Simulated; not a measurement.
Reactions of C3H8AlCl (`C[CH](C)[AlH][Cl]`).

Gas-phase electronic energies from the program, PBE0-D4/def2-TZVP geometries. CBS: MP2 limit from def2 TZ/QZ plus the TZ coupled-cluster correction, frozen cores. This one scheme is used for every species. Functionals use def2-TZVPP. Elements past krypton have def2 core potentials. For Ga, In outer-core shells are correlated without core-valence functions, which leaves a few kJ/mol of doubt a bond. Scalar relativity is left out up to krypton. One conformer a species, not always the lowest.

```csv
reaction,PBE0-D4 (eV)
`C[CH](C)[AlH][Cl]` + `O[SiH]1[SiH2][SiH2]1` → `C[CH](C)[AlH][OH]` + `Cl[SiH]1[SiH2][SiH2]1`,0.17
`C[CH](C)[AlH][Cl]` + `[OH][GaH][OH]` → `CC(C)[O][GaH][OH]` + `[AlH2][Cl]`,0.58
`C[CH](C)[AlH][Cl]` + `CC(C)O[Si]F` → `CC(C)[O][Al]([Cl])[CH](C)C` + `F[SiH]`,0.53
`C[CH](C)[AlH][Cl]` + `CC(C)[O][Zn][F]` → `CC(C)[O][AlH][Cl]` + `C[CH](C)[Zn][F]`,-1.11
`C[CH](C)[AlH][Cl]` + `CC(C)[O][InH][F]` → `C[CH](C)[Al]([Cl])[CH](C)C` + `[OH][InH][F]`,-0.55
`C[CH](C)[AlH][Cl]` + `FCO[SiH3]` → `[SiH3]O[CH2][AlH][Cl]` + `CC(C)F`,0.02
`C[CH](C)[AlH][Cl]` + `N[Si]Cl` → `C[CH](C)[AlH][NH2]` + `Cl[Si]Cl`,0.63
`C[CH](C)[AlH][Cl]` + `OBS` → `SB[O][AlH][Cl]` + `CCC`,-1.62
`C[CH](C)[AlH][Cl]` + `Sc1ccccc1` → `C[CH](C)[AlH][SH]` + `Clc1ccccc1`,0.60
`C[CH](C)[AlH][Cl]` + `O[SiH2]S` → `O[SiH2][AlH][Cl]` + `CC(C)S`,0.98
```

(1) Give the CCSD(T)/CBS values in the same order. (An estimate is asked.)

Largest T1 diagnostic: 0.017, for `[OH][InH][F]`.

Results:

(1) The calculation gave: 0.16, 0.57, 0.48, -1.09, -0.52, 0.03, 0.64, -1.71, 0.64, 1.03 eV.

Wall times of runs on species here (3 to 23 atoms): PBE0-D4/def2-TZVPP single point (31 runs), 0.4 to 13 s each on 2 to 8 threads, plus one NVIDIA H100 GPU for 8 of the runs; PBE0-D4/def2-TZVP vibrational analysis (23 runs), 2.9 s to 4.6 min each on 2 to 8 threads, plus one NVIDIA H100 GPU for 4 of the runs. They ran on various AMD EPYC, Arm Neoverse and Intel Xeon processors (where recorded). Some hosts and some GPUs were shared with other jobs. The program was a development build.
